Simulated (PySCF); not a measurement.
Which orbitals make which state

Species: C₅H₄ClFO.
SMILES with atom numbers: `[CH2:1]=[CH:2]/[CH:3]=[C:4](/[Cl:5])[C:6](=[O:7])[F:8]` (hydrogens: H9, H10 on C1; H11 on C2; H12 on C3)

Theory: TDDFT CAM-B3LYP/def2-SVPD, vertical, gas phase, core orbitals frozen in the response in PySCF 2.14.0, density-fitted response routines. Isolated species at its GFN2-xTB geometry (one conformer only). Torsions of this conformer, `[CH2:1]=[CH:2]/[CH:3]=[C:4](/[Cl:5])[C:6](=[O:7])[F:8]`: C1–C2–C3–C4 180°, C3–C4–C6–O7 0°.

Orbital energies (eV): HOMO-3 -11.19, HOMO-2 -11.10, HOMO-1 -10.48, HOMO -8.69, LUMO -1.79, LUMO+1 1.13, LUMO+2 1.18.

Q: Among the lowest singlets, which states do these configurations lead, and at what energies: HOMO-3→LUMO, HOMO→LUMO+2, HOMO-2→LUMO, HOMO-1→LUMO, HOMO→LUMO, HOMO→LUMO+1?

A: 

```csv
state,leading configuration,weight,Δε (eV),E (eV),E − Δε (eV),f,other configurations
S1,HOMO→LUMO,0.98,6.91,4.53,-2.37,0.483,–
S2,HOMO-1→LUMO,0.78,8.69,4.94,-3.75,0.0000,H-3→L (12%)
S3,HOMO-3→LUMO,0.82,9.41,5.98,-3.42,0.0000,H-1→L (14%)
S4,HOMO-2→LUMO,0.92,9.31,6.41,-2.90,0.022,–
S5,HOMO→LUMO+2,0.64,9.87,6.47,-3.40,0.0000,H→L+3 (19%)
S7,HOMO→LUMO+1,0.85,9.82,7.01,-2.81,0.205,–
```

E − Δε runs from -3.75 to -2.37 eV. By orbital difference alone the order would be S1, S2, S4, S3, S7, S5. Δε is the difference of the two orbital energies.

H and L stand for HOMO and LUMO. The other states: S6 7.00 eV, f 0.0006, H-5→L (79%); S8 7.14 eV, f 0.016, H→L+3 (68%), H→L+2 (24%).

Q: Which computed triplets share their leading configuration (75% or more) with a singlet, and how far apart are the partners?

A: 

```csv
configuration,triplet,E(T) (eV),singlet,E(S) (eV),E(S) − E(T) (eV)
HOMO→LUMO,T1,2.48,S1,4.53,+2.05
```

The 3 triplets are Tamm–Dancoff values, the singlets full response.

Summed over the main configurations (up to three a state, each over 8%) of all 8 singlets, the electron leaves HOMO with weight 3.58, HOMO-3 with weight 0.94, HOMO-1 with weight 0.93 and HOMO-2 with weight 0.92.

Rough CPU time on one thread of a shared machine: about 1.7 min.

Time and hardware: the TDDFT CAM-B3LYP/def2-SVPD run behind this (12 atoms in its input) took 1.8 min of wall time on one thread (processor not recorded).
